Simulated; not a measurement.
Isoelectronic series with 6 electrons, each ion in its NIST ground configuration. Calculated with a radial shooting solver on a logarithmic mesh with Libxc functionals: Dirac Kohn-Sham, PBE, spin-unpolarised, spherical densities, point nucleus; open shells fill j = l - 1/2 first. Total energies (hartree) and orbital eigenvalues (eV) (* marks an orbital that is empty in some or all of the ions):

| ion | configuration | E (hartree) | 2p3/2* | 2p1/2 | 2s1/2 | 1s1/2 |
|---|---|---|---|---|---|---|
| C | [He] 2s2 2p2 | -37.76524 | -5.2788 | -5.2876 | -13.7467 | -273.3629 |
| S10+ | [He] 2s2 2p2 | -335.85944 | -470.9804 | -472.7080 | -514.3319 | -2796.257 |
| Sc15+ | [He] 2s2 2p2 | -599.34851 | -960.1444 | -966.0868 | -1024.579 | -5094.358 |
| Fe20+ | [He] 2s2 2p2 | -940.58576 | -1620.011 | -1635.300 | -1711.066 | -8094.522 |
| Ga25+ | [He] 2s2 2p2 | -1361.15209 | -2451.063 | -2484.006 | -2577.599 | -11809.50 |
| Kr30+ | [He] 2s2 2p2 | -1863.05031 | -3453.985 | -3516.962 | -3629.092 | -16255.57 |
| Nb35+ | [He] 2s2 2p2 | -2448.75178 | -4629.644 | -4740.126 | -4871.670 | -21452.88 |
| Pd40+ | [He] 2s2 2p2 | -3121.25817 | -5979.083 | -6160.800 | -6312.831 | -27425.91 |
| Sb45+ | [He] 2s2 2p2 | -3884.18167 | -7503.524 | -7787.831 | -7961.643 | -34204.16 |
| Ba50+ | [He] 2s2 2p2 | -4741.8490 | -9204.369 | -9631.866 | -9829.019 | -41822.94 |
| Pm55+ | [He] 2s2 2p2 | -5699.4369 | -11083.20 | -11705.69 | -11928.07 | -50324.43 |
| Dy60+ | [He] 2s2 2p2 | -6763.1502 | -13141.80 | -14024.69 | -14274.54 | -59759.16 |
| Lu65+ | [He] 2s2 2p2 | -7940.4595 | -15382.12 | -16607.41 | -16887.49 | -70187.84 |
| Os70+ | [He] 2s2 2p2 | -9240.4212 | -17806.31 | -19476.38 | -19790.05 | -81683.91 |
| Tl75+ | [He] 2s2 2p2 | -10674.1208 | -20416.71 | -22659.24 | -23010.64 | -94337.08 |
| Rn80+ | [He] 2s2 2p2 | -12255.2982 | -23215.86 | -26190.25 | -26584.55 | -108258.2 |
| Pa85+ | [He] 2s2 2p2 | -14001.2555 | -26206.47 | -30112.60 | -30556.37 | -123586.5 |
| Cm90+ | [He] 2s2 2p2 | -15934.2226 | -29391.42 | -34481.77 | -34983.50 | -140500.1 |
| Md95+ | [He] 2s2 2p2 | -18083.4952 | -32773.69 | -39370.85 | -39941.80 | -159233.1 |
| Sg100+ | [He] 2s2 2p2 | -20488.9620 | -36356.37 | -44879.19 | -45534.81 | -180102.7 |

Timing: 20 timed runs behind this took 0.03 to 0.04 s of wall time each (median 0.03 s), on one thread (processor not recorded).
